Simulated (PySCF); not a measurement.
Match each property card to its molecule.

Structures:
1. `CC(=O)C1=CC=CN=C1`
2. `C=C1C(Cl)=C1Br`
3. `I[I-]I`
4. `OB(O)c1ccc(F)cc1`

Card P (geometry PBE0-D3(BJ)/def2-SVP):
* Rotational constants A, B, C: 3.664, 0.728, 0.608 GHz
* Static isotropic polarisability (wB97X-D/def2-SVPD): 89.9 au
* Lowest singlet excitation (TDDFT wB97X-D/def2-SVPD): 5.30 eV (234 nm, f = 0.000)
* HOMO energy (wB97X-D/def2-SVPD): -8.87 eV
* Strongest line among the 6 lowest singlet transitions (TDDFT wB97X-D/def2-SVPD): S5 at 6.92 eV (179 nm, f = 0.707)
* Point group: C2v

Card Q (geometry PBE0-D3(BJ)/def2-SVP):
- Rotational constants A, B, C: 3.768, 1.238, 0.937 GHz
- Static isotropic polarisability (CAM-B3LYP/def2-SVPD): 89.4 au
- Lowest triplet excitation (Tamm–Dancoff) (TDA CAM-B3LYP/def2-SVPD): 3.49 eV
- 13C chemical shifts (computed TMS as zero) by class (GIAO PBE/pcSseg-1): 195.7 (1 C), 156.5 (1 C), 153.3 (1 C), 137.1 (1 C), 131.5 (1 C), 127.2 (1 C), 27.7 (1 C) ppm
- Largest of the computed one-bond spin–spin couplings (means over like bonds) (B3LYP/pcJ-1, spin–dipole term left out): 13C–1H +187.6, 13C–1H +185.1, 13C–1H +175.6, 13C–1H +172.1, 13C–1H +134.9 (×3) Hz

Card R (geometry PBE0-D3(BJ)/def2-SVP):
* Rotational constant B (linear): 0.227 GHz
* Static isotropic polarisability (PBE0/def2-SVPD): 173.3 au
* Strongest line among the 10 lowest singlet transitions (TDDFT PBE0/def2-SVPD): S7 at 4.32 eV (287 nm, f = 1.658)
* Lowest triplet excitation (Tamm–Dancoff) (TDA PBE0/def2-SVPD): 1.97 eV
* Lowest singlet excitation (TDDFT PBE0/def2-SVPD): 2.41 eV (514 nm, f = 0.000 summed over 2 states within 0.01 eV)
* HOMO energy (PBE0/def2-SVPD): -2.86 eV

Card S (geometry PBE0-D3(BJ)/def2-SVP):
- Rotational constants A, B, C: 2.724, 0.989, 0.726 GHz
- Static isotropic polarisability (PBE0/def2-SVPD): 86.3 au
- Dipole moment (PBE0/def2-SVPD): 0.89 D
- Isotropic shieldings of nuclei other than C and H, by class (GIAO B3LYP/pcSseg-2): 715 (1 Cl), 2078 (1 Br) ppm
- Strongest line among the 10 lowest singlet transitions (TDDFT PBE0/def2-SVPD): S10 at 6.88 eV (180 nm, f = 0.307)

All species are isolated and taken at one optimised geometry (atoms past krypton carry core potentials, spin–orbit coupling is left out). Electronic properties by PySCF. NMR classes are plain means over equivalent atoms (diastereotopic ones count apart unless rotation or inversion swaps them), as if these changed places fast.

Which card belongs to which structure?

P = 4, Q = 1, R = 3, S = 2. What ties each card to its structure:
- 1 (card Q), C7H7NO, monoisotopic mass 121.1 u, 9 heavy atoms: 7 C in 7 classes; the least shielded carbon (195.7 ppm) is a ketone carbonyl carbon; an asymmetric top with C = 0.937 GHz, the highest such constant on the cards; polarisability 89.4 au for 64 electrons.
- 2 (card S), C4H2BrCl, monoisotopic mass 163.9 u, 6 heavy atoms: an asymmetric top with C = 0.726 GHz; polarisability 86.3 au for 78 electrons; dipole 0.89 D.
- 3 (card R), [I3]-, monoisotopic mass 380.7 u, 3 heavy atoms: a HOMO at -2.86 eV for the only species of charge -1; a linear rotor with B = 0.227 GHz, the lowest such constant on the cards; polarisability 173.3 au for 160 electrons.
- 4 (card P), C6H6BFO2, monoisotopic mass 140.0 u, 10 heavy atoms: point group C2v; an asymmetric top with C = 0.608 GHz; polarisability 89.9 au for 72 electrons.

Wall times: TDDFT PBE0/def2-SVPD (2 runs, 3 to 8 atoms), 9.4 to 34 s each; PBE/pcSseg-1 NMR shielding (16 atoms), 29 s; B3LYP/pcSseg-2 NMR shielding (8 atoms), 36 s; B3LYP/pcJ-1 indirect spin-spin coupling (16 atoms), 38 s; PBE0-D3(BJ)/def2-SVP geometry optimisation (4 runs, 3 to 16 atoms), 10 to 54 s each; TDDFT wB97X-D/def2-SVPD (16 atoms), 59 s; TDDFT CAM-B3LYP/def2-SVPD (16 atoms), 4.1 min. They ran on one thread of Arm Neoverse V2 (where recorded). Each time covers all that its run computed. Some hosts were shared with other jobs.
